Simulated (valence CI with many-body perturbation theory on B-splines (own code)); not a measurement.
**E1 line list for Rg²⁹⁺**

Computed by valence CI with perturbative core correlation (CI+MBPT): four valence electrons over a frozen Dirac-Fock core [Xe] 4f14 5d10, radial functions for each j: 8 s, 8 p, 9 d, 9 f, 6 g, 3 h, 2 i, with the one-electron correlation potential Σ1, the two-electron term Σ2, the three-electron term Σ3, Breit, model QED; selected CI, second order for the rest, scaled by the run's own slope (own B-spline code, finite nucleus).

The last digits are not significant, and no measured levels were compared; by estimate large intervals hold to a few tenths of a per cent, small ones and those within an open d or f shell to about a per cent. Core correlation moves these levels by up to 21000 cm⁻¹, and in measured spectra 5 to 20 % of such shifts remained as error; rates that hang on mixing are uncertain with them. The start configuration was taken from a lighter ion of the sequence.

Lines 51 to 100 of 189 in falling wavelength, among levels below 151960 cm⁻¹, chosen from the strongest by gf and those to the six lowest levels. Wavelengths and rates use the calculated energies. Electric multipoles are in the length gauge, E1 and E2 with the static RPA response of the core. Weak lines are less certain than strong ones. Lines between different terms over intervals too small for the method are left out, as are lines whose strength nearly cancels. Where a level lies close to another of its J and parity, the split of strength between their lines is uncertain. The highest levels of a list are the least certain.

Levels are named by their leading jj configuration (3d3/2^4 stands for four electrons in 3d with j = 3/2), which in mixed levels can hold well under half, so a name can repeat and another be missing. Letters in brackets count levels of one name in rising energy.

```tsv
λ vac (nm)	Upper	Lower	A (s⁻¹)	S (a.u.)
278.0	(5f5/2^2 5f7/2 6s) J=4 [c]	(5f5/2^3 5f7/2) J=4 [b]	6.12e+02	5.84e-05
269.2	(5f5/2^3 5f7/2) J=3 [b]	(5f5/2^3 6s) J=4	8.92e+00	6.01e-07
267.9	(5f5/2^2 5f7/2 6s) J=3 [d]	(5f5/2^3 5f7/2) J=4 [c]	1.44e+03	9.55e-05
266.8	(5f5/2^2 5f7/2 6s) J=2 [a]	(5f5/2^3 5f7/2) J=2 [b]	4.72e+02	2.21e-05
261.3	(5f5/2^3 6s) J=4	(5f5/2^4) J=4	9.27e+02	7.35e-05
259.0	(5f5/2^3 5f7/2) J=5 [b]	(5f5/2^3 6s) J=5	1.58e+00	1.49e-07
244.9	(5f5/2^2 5f7/2^2) J=2 [a]	(5f5/2^3 6s) J=3	1.03e+03	3.74e-05
242.7	(5f5/2^2 5f7/2 6s) J=6 [b]	(5f5/2^3 5f7/2) J=5 [b]	2.03e+02	1.86e-05
242.1	(5f5/2^2 5f7/2 6s) J=3 [c]	(5f5/2^3 5f7/2) J=4 [b]	1.33e+04	6.52e-04
237.4	(5f5/2^3 5f7/2) J=3 [c]	(5f5/2^3 6s) J=2 [b]	3.75e+02	1.74e-05
235.8	(5f5/2^2 5f7/2 6s) J=4 [b]	(5f5/2^3 5f7/2) J=5 [b]	5.21e+02	3.04e-05
235.3	(5f5/2^2 5f7/2 6s) J=4 [a]	(5f5/2^3 5f7/2) J=3 [a]	3.49e+02	2.02e-05
232.4	(5f5/2^2 5f7/2^2) J=3	(5f5/2^3 6s) J=3	3.60e+03	1.56e-04
232.2	(5f5/2^2 5f7/2 6s) J=2 [a]	(5f5/2^3 5f7/2) J=3 [b]	4.38e+03	1.35e-04
232.1	(5f5/2^2 5f7/2^2) J=5 [b]	(5f5/2^2 5f7/2 6s) J=5 [a]	5.52e+02	3.74e-05
227.4	(5f5/2^2 5f7/2 6s) J=3 [a]	(5f5/2^3 5f7/2) J=3 [b]	4.38e+03	1.78e-04
222.1	(5f5/2^2 5f7/2^2) J=6 [b]	(5f5/2^2 5f7/2 6s) J=5 [a]	4.71e+02	3.31e-05
221.4	(5f5/2^2 5f7/2 6s) J=2 [a]	(5f5/2^3 5f7/2) J=2 [a]	2.67e+03	7.16e-05
217.1	(5f5/2^2 5f7/2 6s) J=2 [a]	(5f5/2^3 5f7/2) J=3 [a]	1.53e+03	3.86e-05
215.7	(5f5/2^2 5f7/2 6s) J=4 [c]	(5f5/2^3 5f7/2) J=5 [b]	1.44e+03	6.41e-05
211.8	(5f5/2^3 6s) J=1	(5f5/2^4) J=2	3.64e+04	5.12e-04
210.6	(5f5/2^2 5f7/2^2) J=6 [b]	(5f5/2^2 5f7/2 6s) J=6 [a]	5.63e+02	3.38e-05
205.5	(5f5/2^2 5f7/2 6s) J=1 [a]	(5f5/2^3 5f7/2) J=2 [b]	3.01e+03	3.87e-05
204.1	(5f5/2^3 5f7/2) J=4 [b]	(5f5/2^3 6s) J=5	5.14e+00	1.94e-07
203.0	(5f5/2^2 5f7/2 6s) J=5 [c]	(5f5/2^3 5f7/2) J=4 [b]	1.06e+04	4.83e-04
200.3	(5f5/2^2 5f7/2^2) J=2 [c]	(5f5/2^3 6s) J=3	2.41e+03	4.78e-05
198.4	(5f5/2^2 5f7/2^2) J=3	(5f5/2^3 6s) J=2 [b]	1.36e+03	3.67e-05
198.2	(5f5/2^3 6s) J=5	(5f5/2^4) J=4	3.73e+02	1.58e-05
197.5	(5f5/2^2 5f7/2 6s) J=6 [a]	(5f5/2^3 5f7/2) J=5 [a]	1.27e+00	6.28e-08
197.3	(5f5/2^2 5f7/2 6s) J=7 [a]	(5f5/2^3 5f7/2) J=7	5.16e+02	2.94e-05
196.9	(5f5/2^3 5f7/2) J=5 [b]	(5f5/2^3 6s) J=4	9.90e+02	4.10e-05
191.7	(5f5/2^2 5f7/2 6s) J=3 [d]	(5f5/2^3 5f7/2) J=4 [b]	1.11e+04	2.70e-04
191.7	(5f5/2^3 5f7/2) J=2 [c]	(5f5/2^3 6s) J=2 [a]	3.68e+03	6.39e-05
191.2	(5f5/2^2 5f7/2 6s) J=4 [a]	(5f5/2^3 5f7/2) J=4 [a]	7.00e+02	2.17e-05
191.2	(5f5/2^3 6s) J=2 [a]	(5f5/2^4) J=2	3.57e+04	6.15e-04
188.9	(5f5/2^3 5f7/2) J=3 [c]	(5f5/2^3 6s) J=2 [a]	1.57e+03	3.66e-05
188.4	(5f5/2^2 5f7/2 6s) J=5 [a]	(5f5/2^3 5f7/2) J=5 [a]	1.80e+01	6.53e-07
180.5	(5f5/2^2 5f7/2 6s) J=7 [a]	(5f5/2^3 5f7/2) J=6 [a]	1.69e+03	7.35e-05
180.2	(5f5/2^2 5f7/2^2) J=2 [b]	(5f5/2^3 6s) J=2 [b]	3.88e+03	5.60e-05
178.4	(5f5/2^2 5f7/2 6s) J=4 [b]	(5f5/2^3 5f7/2) J=3 [b]	8.16e+02	2.06e-05
177.6	(5f5/2^2 5f7/2 6s) J=2 [b]	(5f5/2^3 5f7/2) J=3 [b]	5.16e+03	7.14e-05
177.4	(5f5/2^2 5f7/2 6s) J=1 [a]	(5f5/2^3 5f7/2) J=2 [a]	1.66e+04	1.37e-04
176.2	(5f5/2^2 5f7/2 6s) J=3 [a]	(5f5/2^3 5f7/2) J=4 [a]	3.89e+03	7.35e-05
174.9	(5f5/2^2 5f7/2 6s) J=6 [b]	(5f5/2^3 5f7/2) J=7	2.31e+03	7.92e-05
172.2	(5f5/2^2 5f7/2 6s) J=5 [b]	(5f5/2^3 5f7/2) J=4 [a]	2.06e+03	5.72e-05
171.2	(5f5/2^2 5f7/2 6s) J=3 [b]	(5f5/2^3 5f7/2) J=3 [b]	1.82e+04	3.16e-04
171.2	(5f5/2^2 5f7/2 6s) J=2 [b]	(5f5/2^3 5f7/2) J=2 [a]	2.88e+03	3.57e-05
169.4	(5f5/2^2 5f7/2^2) J=2 [a]	(5f5/2^3 6s) J=2 [a]	7.43e+03	8.91e-05
169.0	(5f5/2^2 5f7/2 6s) J=6 [c]	(5f5/2^3 5f7/2) J=5 [b]	3.54e+04	1.10e-03
168.6	(5f5/2^2 5f7/2 6s) J=2 [b]	(5f5/2^3 5f7/2) J=3 [a]	1.86e+04	2.20e-04
```

Timing: the run behind this took 7.8 min on one thread of Intel Xeon at 2.3 GHz. The host was shared with other jobs, which can slow a run.
